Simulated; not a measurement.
Results of a calculation; reference values are marked as such.
All-electron atom: Og I in [Rn] 5f14 6d10 7s2 7p6 (a chosen configuration; the ground configuration is not known). Level of theory: Dirac Kohn-Sham, PBE, spin-unpolarised, spherical densities, finite nucleus; Fermi nuclear charge, rms radius 6.14 fm (estimated from 0.836 A^(1/3) + 0.57 fm) (a radial shooting solver on a logarithmic mesh with Libxc functionals).

Spin-orbit splittings of the eigenvalues, e(l+1/2) - e(l-1/2), with zeta = 2 splitting/(2l+1) and mean radii in bohr:

2p: occ. 6; splitting (eV) 14770; zeta (eV) 9850; <r> j=l-1/2 0.02738; <r> j=l+1/2 0.04195
3p: occ. 6; splitting (eV) 3606; zeta (eV) 2404; <r> j=l-1/2 0.08867; <r> j=l+1/2 0.1147
3d: occ. 10; splitting (eV) 569.7; zeta (eV) 227.9; <r> j=l-1/2 0.09740; <r> j=l+1/2 0.1042
4p: occ. 6; splitting (eV) 1046; zeta (eV) 697.3; <r> j=l-1/2 0.2025; <r> j=l+1/2 0.2492
4d: occ. 10; splitting (eV) 157.8; zeta (eV) 63.13; <r> j=l-1/2 0.2400; <r> j=l+1/2 0.2518
4f: occ. 14; splitting (eV) 47.23; zeta (eV) 13.49; <r> j=l-1/2 0.2306; <r> j=l+1/2 0.2361
5p: occ. 6; splitting (eV) 311.2; zeta (eV) 207.5; <r> j=l-1/2 0.4112; <r> j=l+1/2 0.4998
5d: occ. 10; splitting (eV) 42.11; zeta (eV) 16.84; <r> j=l-1/2 0.5221; <r> j=l+1/2 0.5467
5f: occ. 14; splitting (eV) 9.791; zeta (eV) 2.797; <r> j=l-1/2 0.6061; <r> j=l+1/2 0.6202
6p: occ. 6; splitting (eV) 74.39; zeta (eV) 49.59; <r> j=l-1/2 0.8451; <r> j=l+1/2 1.056
6d: occ. 10; splitting (eV) 6.948; zeta (eV) 2.779; <r> j=l-1/2 1.262; <r> j=l+1/2 1.344
7p: occ. 6; splitting (eV) 9.137; zeta (eV) 6.091; <r> j=l-1/2 2.090; <r> j=l+1/2 2.976

Cost: the run behind this needed 0.21 s on one thread (processor not recorded).
